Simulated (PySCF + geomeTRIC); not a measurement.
These are ωB97X-D3(BJ)/def2-TZVP run with PySCF + geomeTRIC values and carry that method's errors. fastk is a local helper that only speeds up exchange builds. No frequencies were computed at this level.

```python
import json, numpy as np
from pyscf import gto, dft
from fastk import lowrank_exchange
atoms = """
C      1.954949    -0.139973     0.004072
C      0.755697    -0.054106     0.001574
Si    -1.088220     0.077917    -0.002267
H      3.005042    -0.215161     0.006261
H     -1.634007    -1.182594    -0.513015
H     -1.462874     1.197168    -0.870913
H     -1.530587     0.316752     1.374288
"""
def scf(charge, spin, dm0=None):
    mol = gto.M(atom=atoms, basis='def2-tzvp', ecp={}, charge=charge, spin=spin, verbose=3, max_memory=5040)
    mf = dft.KS(mol, xc='wb97x-d3bj').density_fit(auxbasis="def2-universal-jkfit")
    mf.grids.level = 3
    mf.conv_tol = 1e-8
    mf.max_cycle = 60
    mf.kernel(dm0)
    if not mf.converged:
        mf = mf.newton().run(mf.mo_coeff, mf.mo_occ).undo_soscf()
    return mf
mf = scf(0, 0)
from pyscf.geomopt.geometric_solver import kernel as optimize
path = []
done, mol = optimize(mf, maxsteps=80, assert_convergence=False, callback=lambda env: path.append((env["energy"], bool(env["g_scanner"].converged))))
res = dict(converged=bool(done and path[-1][1]), energy=path[-1][0], path=[e for e, c in path], xyz=mol.atom_coords(unit="Angstrom").tolist(), nao=mol.nao)
json.dump(res, open("result.json", "w"))
```

Output:

```
converged SCF energy = -368.13706168999
Geometry optimization cycle 1
converged SCF energy = -368.137061689985
cycle 1: E = -368.13706169  dE = -368.137  norm(grad) = 0.0243143
Geometry optimization cycle 2
converged SCF energy = -368.137625235165
cycle 2: E = -368.137625235  dE = -0.000563545  norm(grad) = 0.00307905
Geometry optimization cycle 3
converged SCF energy = -368.137643271131
cycle 3: E = -368.137643271  dE = -1.8036e-05  norm(grad) = 0.000454995
Geometry optimization cycle 4
converged SCF energy = -368.137643851626
cycle 4: E = -368.137643852  dE = -5.80494e-07  norm(grad) = 1.57184e-05
<class 'geometric.internal.Distance'> : 6
<class 'geometric.internal.Angle'> : 6
<class 'geometric.internal.LinearAngle'> : 4
<class 'geometric.internal.TranslationX'> : 1
<class 'geometric.internal.TranslationY'> : 1
<class 'geometric.internal.TranslationZ'> : 1
<class 'geometric.internal.RotationA'> : 1
<class 'geometric.internal.RotationB'> : 1
<class 'geometric.internal.RotationC'> : 1
Step    0 : Gradient = 9.190e-03/1.469e-02 (rms/max) Energy = -368.1370616900
Step    1 : Displace = 1.160e-02/1.642e-02 (rms/max) Trust = 1.000e-01 (=) Grad = 1.164e-03/2.446e-03 (rms/max) E (change) = -368.1376252352 (-5.635e-04) Quality = 1.025
Step    2 : Displace = 2.953e-03/4.534e-03 (rms/max) Trust = 1.414e-01 (+) Grad = 1.720e-04/2.769e-04 (rms/max) E (change) = -368.1376432711 (-1.804e-05) Quality = 1.158
Step    3 : Displace = 7.615e-04/9.650e-04 (rms/max) Trust = 2.000e-01 (+) Grad = 5.941e-06/1.262e-05 (rms/max) E (change) = -368.1376438516 (-5.805e-07) Quality = 0.992
Converged! =D
```

Cost: very roughly 40 core-seconds.
